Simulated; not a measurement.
The numbers below are computed, except where a source is named.
Ionisation of the thorium ion Th+, [Rn] 6d1 7s2, to Th2+, [Rn] 5f1 6d1, under several functionals. Scalar-relativistic Kohn-Sham, spin-polarised, spherical densities, finite nucleus; open shells are filled with parallel spins first (spin-orbit coupling, left out, can overturn this in heavy ions); a radial shooting solver on a logarithmic mesh with Libxc functionals.

functional                                      E(Th+) (hartree)  Exc (hartree)  IE (eV)  -e(HOMO) (eV)  <r> HOMO (bohr)  IE error (eV)
B86b exchange with PBE correlation                   -26434.9146      -454.6901   11.701          9.794            2.838         -0.399
revPBE                                               -26433.7307      -453.5219   11.517          9.756            2.834         -0.583
r2SCAN                                               -26436.3877      -453.5391   11.471          9.785            2.837         -0.629
LDA (Slater exchange, Perdew-Wang correlation)       -26419.9366      -439.8182   12.009          9.897            2.839         -0.091
exchange-only B88                                    -26429.6113      -449.3307   11.465          8.945            2.880         -0.635
PW91                                                 -26435.4249      -455.2005   11.727          9.825            2.838         -0.373
BP86                                                 -26435.9239      -455.6909   11.894          9.901            2.840         -0.206
AM05                                                 -26420.5457      -440.4398   11.559          9.770            2.832         -0.541
PBEsol                                               -26426.6938      -446.5175   11.659          9.814            2.837         -0.441
Wu-Cohen GGA                                         -26431.6663      -451.4500   11.624          9.811            2.838         -0.476
PBE                                                  -26433.2412      -453.0258   11.679          9.781            2.838         -0.421

NIST Atomic Spectra Database: 12.1 eV (measured). Closest: LDA (Slater exchange, Perdew-Wang correlation). The Delta-SCF values span 0.54 eV, the total energies 16.45 hartree. The highest occupied level is 6d. Open shells are spherical and high-spin; term and fine-structure splittings are not resolved. Spin-orbit splitting is averaged out at the scalar-relativistic level.

Cost: 22 timed runs behind this took 0.32 to 0.42 s of wall time each (median 0.37 s), on one thread (processor not recorded).
